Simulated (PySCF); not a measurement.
A mixed set of molecules.

All values: CAM-B3LYP/def2-SVPD (PySCF) at GFN2-xTB geometries, gas phase, one conformer each. Core orbitals are frozen in the response; Δα² is half the sum of the squared differences of the principal polarisabilities.

Task: Rank by polarisability anisotropy Δα, highest first.
A. `[CH3:1][O:2][CH2:3][CH:4]=[C:5]1[CH2:6][CH2:7]1` with C1–O2–C3–C4 68°, O2–C3–C4–C5 -114°
B. `[SiH3]C([SiH3])([SiH3])C1=CC1`
C. `[SiH3:1]/[N:2]=[CH:3]/[CH:4]1[CH2:5][CH2:6]1` with N2–C3–C4–C5 -146°
D. `[CH2:1]=[P:2][c:3]1[cH:4][cH:5][o:6][cH:7]1` with C1–P2–C3–C4 -150°
E. `[CH3:1][O:2][C:3]1=[CH:4][CH2:5][CH2:6][CH2:7]1` with C1–O2–C3–C4 -1°, C3–C4–C5–C6 -13°, C4–C5–C6–C7 21°, C5–C6–C7–C3 -21°, O2–C3–C7–C6 -167°
F. `FC1=CC=CC2=COC=C12`

Result: F (9.44 Å³), D (7.15 Å³), C (6.63 Å³), A (4.09 Å³), E (3.63 Å³), B (2.07 Å³).

Task: Rank by dipole moment, highest first.
A. `[CH2:1]=[P:2][c:3]1[cH:4][cH:5][o:6][cH:7]1` with C1–P2–C3–C4 -150°
B. `[SiH3]C([SiH3])([SiH3])C1=CC1`
C. `[SiH3:1]/[N:2]=[CH:3]/[CH:4]1[CH2:5][CH2:6]1` with N2–C3–C4–C5 -146°
D. `[CH2:1]=[CH:2]/[C:3]([CH3:4])=[CH:5]/[CH2:6][OH:7]` with C1–C2–C3–C4 -2°, C3–C5–C6–O7 -178°, C5–C6–O7–H 55°
E. `[CH3:1][O:2][CH2:3][CH:4]=[C:5]1[CH2:6][CH2:7]1` with C1–O2–C3–C4 68°, O2–C3–C4–C5 -114°

Result: C (2.14 D), E (1.92 D), D (1.56 D), A (0.70 D), B (0.31 D).

Task: Rank by HOMO–LUMO gap, lowest first.
A. `C=C/C(C)=C/CO`
B. `C#C[C@@H](C)N[SiH3]`
C. `FC1=CC=CC2=COC=C12`
D. `C=Pc1ccoc1`
E. `COC1=CCCC1`
F. `COCC=C1CC1`

Result: C (6.60 eV), D (7.28 eV), A (8.08 eV), E (8.93 eV), B (9.43 eV), F (9.82 eV).

All values together:

```tsv
SMILES	formula	μ (D)	HOMO (eV)	LUMO (eV)	α (Å³)	Δα (Å³)	electrons	α per electron (Å³)
COCC=C1CC1	C6H10O	1.92	-8.73	1.09	11.31	4.09	54	0.209
C=C/C(C)=C/CO	C6H10O	1.56	-7.82	0.27	12.34	8.70	54	0.229
[SiH3]C([SiH3])([SiH3])C1=CC1	C4H12Si3	0.31	-8.06	0.87	18.36	2.07	78	0.235
COC1=CCCC1	C6H10O	0.85	-7.52	1.41	10.84	3.63	54	0.201
[SiH3]/N=C/C1CC1	C4H9NSi	2.14	-8.23	0.66	12.41	6.63	54	0.230
C#C[C@@H](C)N[SiH3]	C4H9NSi	0.70	-8.37	1.06	11.87	3.27	54	0.220
Fc1cccc2cocc12	C8H5FO	1.61	-7.09	-0.49	13.89	9.44	70	0.198
C=Pc1ccoc1	C5H5OP	0.70	-7.94	-0.66	12.41	7.15	58	0.214
```

Conformers: `[CH3:1][O:2][CH2:3][CH:4]=[C:5]1[CH2:6][CH2:7]1` with C1–O2–C3–C4 68°, O2–C3–C4–C5 -114°; `[CH2:1]=[CH:2]/[C:3]([CH3:4])=[CH:5]/[CH2:6][OH:7]` with C1–C2–C3–C4 -2°, C3–C5–C6–O7 -178°, C5–C6–O7–H 55°; `[CH3:1][O:2][C:3]1=[CH:4][CH2:5][CH2:6][CH2:7]1` with C1–O2–C3–C4 -1°, C3–C4–C5–C6 -13°, C4–C5–C6–C7 21°, C5–C6–C7–C3 -21°, O2–C3–C7–C6 -167°; `[SiH3:1]/[N:2]=[CH:3]/[CH:4]1[CH2:5][CH2:6]1` with N2–C3–C4–C5 -146°; `[CH:1]#[C:2][C@@H:3]([CH3:4])[NH:5][SiH3:6]` with C2–C3–N5–Si6 86°; `[CH2:1]=[P:2][c:3]1[cH:4][cH:5][o:6][cH:7]1` with C1–P2–C3–C4 -150°.

Task: How closely does the mean polarisability follow the number of electrons in this set?

Result: The correlation coefficient is 0.93; α per electron runs from 0.198 to 0.235 Å³.

Timing: 8 timed runs behind this (TDDFT CAM-B3LYP/def2-SVPD; inputs of 12 to 19 atoms) took 19 to 93 s of wall time each (median 58 s), on one thread of various Arm Neoverse and Intel Xeon processors (where recorded). Some hosts were shared with other jobs.
